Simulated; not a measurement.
A set of 12 reactions (group exchange), with CCSD(T)/CBS values in kJ/mol:

| reaction | ΔE |
| --- | --- |
| `C[SiH](C)Br` + `C1=CCCC1` → `CC1C=CCC1` + `C[SiH2]Br` | 44.9 |
| `C[BH][GeH2][SiH3]` + `c1ccsc1` → `[BH2][GeH2][SiH3]` + `Cc1cccs1` | 42.9 |
| `N[Si](N)(F)Cl` + `COCN` → `CO[Si](N)(F)Cl` + `NCN` | -25.6 |
| `[SiH3]C[O][SnH3]` + `[CH3][GaH2]` → `[SiH3]C[CH2][GaH2]` + `[OH][SnH3]` | -57.6 |
| `CO[B]([AlH2])[SiH3]` + `F/C=C(\F)Cl` → `COB([SiH3])Cl` + `F/C=[C](\F)[AlH2]` | -229.6 |
| `[SiH3][SnH2][Cl]` + `Cl[SiH](Cl)Cl` → `[Cl][SnH2][Si](Cl)(Cl)Cl` + SiH₄ | 6.8 |
| `C[Te][SiH2][SiH3]` + `BF` → `C[Te]BF` + `[SiH3][SiH3]` | 6.1 |
| `CSC[CH2][AlH2]` + `OC(F)F` → `O[C](F)(F)[AlH2]` + `CCSC` | 61.6 |
| `ClC[SiH2][GeH3]` + `CC` → `CCCCl` + `[SiH3][GeH3]` | 20.1 |
| `C=[N][AlH][NH2]` + `CNC1C=N1` → `C[NH][AlH][NH2]` + `C=NC1C=N1` | -25.7 |
| `FCOC(F)F` + `[BH2][AlH2]` → `FC[BH][AlH2]` + `OC(F)F` | -80.3 |
| `C[Te]B(O)O` + `CC(=N)CI` → `C[Te]C(C)=N` + `OB(O)CI` | 37.4 |

Computed with an electronic-structure code on PBE0-D4/def2-TZVP structures; ΔE is electronic, products minus reactants. CCSD(T)/CBS is the MP2 limit (def2-TZVPP, def2-QZVPP) plus CCSD(T) − MP2 in def2-TZVPP, frozen cores. This one scheme is used for every species. Double bonds are as drawn, so ΔE can hold a change between cis and trans. DFT in def2-TZVPP. B3LYP here is the variant with VWN-RPA as its local correlation; programs differ in this. Elements past krypton have def2 core potentials. For Br, Ga, Ge, I, Sn, Te outer-core shells are correlated without core-valence functions, which leaves a few kJ/mol of doubt a bond. Scalar relativity is left out up to krypton. Each species was taken in one conformer, which may not be the lowest. Close contacts that the SMILES don't draw, and that count in the energies: Al···S 2.49 Å in `CSC[CH2][AlH2]`; Al···F 2.14 Å in `FC[BH][AlH2]`.

**Question.** Give the mean, mean absolute and largest difference (level minus CCSD(T)/CBS, kJ/mol) for: r2SCAN-D4, PBE0-D4, ωB97X-V, ωB97M-V, PBE, r2SCAN, PBE0, B3LYP, HF/def2-TZVPP, MP2/def2-TZVPP, SCS-MP2/def2-TZVPP, MP2/def2-QZVPP, SCS-MP2/def2-QZVPP, MP2/CBS(def2). (An estimate is asked.)

**Answer.** The program gave:
```tsv
level	mean	mean absolute	largest
r2SCAN-D4	0.9	4.2	-9.7
PBE0-D4	2.8	3.5	14.5
ωB97X-V	1.9	3.2	8.3
ωB97M-V	0.9	2.2	-4.0
PBE	2.0	6.7	22.7
r2SCAN	1.0	4.6	-11.4
PBE0	3.0	4.7	14.4
B3LYP	1.4	6.9	19.8
HF/def2-TZVPP	3.9	11.6	30.8
MP2/def2-TZVPP	-0.4	2.7	-9.2
SCS-MP2/def2-TZVPP	0.1	2.8	8.8
MP2/def2-QZVPP	-0.8	2.9	-10.8
SCS-MP2/def2-QZVPP	-0.3	2.4	-7.1
MP2/CBS(def2)	-1.0	3.5	-11.8
```

The largest T1 diagnostic in the set is 0.015, for `CO[B]([AlH2])[SiH3]` (customary mark 0.02).

CCSD(T)/CBS is a level of theory with its own doubt, and the functionals carry their triple-zeta basis error, so these figures describe this set and don't rank the functionals.

Wall-clock times of runs on species here (4 to 16 atoms): PBE0-D4/def2-TZVPP single point (47 runs), 0.3 to 19 s each on 2 to 4 threads, plus one NVIDIA H100 GPU for 2 of the runs; wB97X-V/def2-TZVPP single point (47 runs), 0.95 to 36 s each on 2 to 4 threads, plus one NVIDIA H100 GPU for 2 of the runs; PBE0-D4/def2-TZVP relaxation (47 runs), 1.9 s to 2.2 min each on 2 to 4 threads, plus one NVIDIA H100 GPU for 2 of the runs; PBE0-D4/def2-TZVP vibrational analysis (36 runs), 2.1 s to 3.8 min each on 2 to 4 threads, plus one NVIDIA H100 GPU for one of the runs. They ran on various AMD EPYC, Arm Neoverse and Intel Xeon processors (where recorded). Some hosts and some GPUs were shared, and the program was a development build.
